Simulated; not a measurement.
The numbers below are computed, except where a source is named.
The palladium ion Pd18+, configuration [Ar] 3d10. Level of theory: Dirac Kohn-Sham, PBE, spin-unpolarised, spherical densities, finite nucleus; Fermi nuclear charge, rms radius 4.5318 fm (a radial shooting solver on a logarithmic mesh with Libxc functionals).

Spin-orbit splittings of the eigenvalues, e(l+1/2) - e(l-1/2), with zeta = 2 splitting/(2l+1) and mean radii in bohr:

shell,occ.,splitting (eV),zeta (eV),<r> j=l-1/2,<r> j=l+1/2
2p,6,159.9,106.6,0.1169,0.1219
3p,6,28.79,19.20,0.3650,0.3751
3d,10,5.867,2.347,0.3453,0.3485
4p,0,7.750,5.166,0.8192,0.8340
4d,0,1.533,0.6131,0.8603,0.8644
4f,0,0.2380,0.06799,0.8709,0.8721

Time and hardware: the run behind this took 0.1 s on one thread (processor not recorded).
